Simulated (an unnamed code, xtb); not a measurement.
One start relaxed at several levels (xtb for GFN2-xTB, else the unnamed code in def2-TZVP; the unnamed code runs restricted): [Al(Et)2]+, ligands placed rigidly round Al1: bent 90.

```xyz
15

Al    -0.4884    -1.0403    -1.0837
C     -0.1293     0.9088    -1.0638
C      1.2778     1.2464    -1.6225
H     -0.2158     1.2955    -0.0330
H     -0.8970     1.4344    -1.6596
H      1.3896     0.9186    -2.6558
H      2.0657     0.7811    -1.0303
H      1.4276     2.3242    -1.5933
C      0.0186    -1.1532     0.8286
C     -1.2089    -1.0865     1.7744
H      0.7121    -0.3276     1.0697
H      0.5736    -2.0908     1.0125
H     -1.8999    -1.9097     1.5943
H     -1.7545    -0.1505     1.6555
H     -0.8712    -1.1503     2.8070
```
Charge +1, spin multiplicity 1.

Saddle points are followed down their imaginary modes. Bonds are judged by distance (1.2 times the sum of covalent radii, 1.32 for bridging hydrogen, 1.5 where pieces are held stiffly; atoms across a flat four-ring of two O, N, S or halogen bridges, and doubly bridged s-block atoms, are not joined).

```
level                                                        first stationary point  lowering from it (kcal/mol)     final structure  point group  Al–C bonds (Å)  C–C bonds (Å)   C–H bonds (Å)  lowest mode (cm⁻¹)  rough cost (core-s, shared machine)
------------  ---------------------------------------------------------------------  ---------------------------  ------------------  -----------  --------------  -------------  --------------  ------------------  -----------------------------------
GFN2-xTB                                               first-order saddle, 28i cm⁻¹                          0.2  same bonds, linear           C2           1.981          1.550  1.088 to 1.105                  27                                    -
PBE           very flat minimum (lowest mode 8i cm⁻¹; its symmetry is not resolved)                          0.0  same bonds, linear           C2           1.943          1.544  1.098 to 1.105                  8i                                  500
B3LYP (VWN5)  very flat minimum (lowest mode 1i cm⁻¹; its symmetry is not resolved)                          0.0  same bonds, linear           C2           1.936          1.545  1.091 to 1.096                  1i                                  900
```
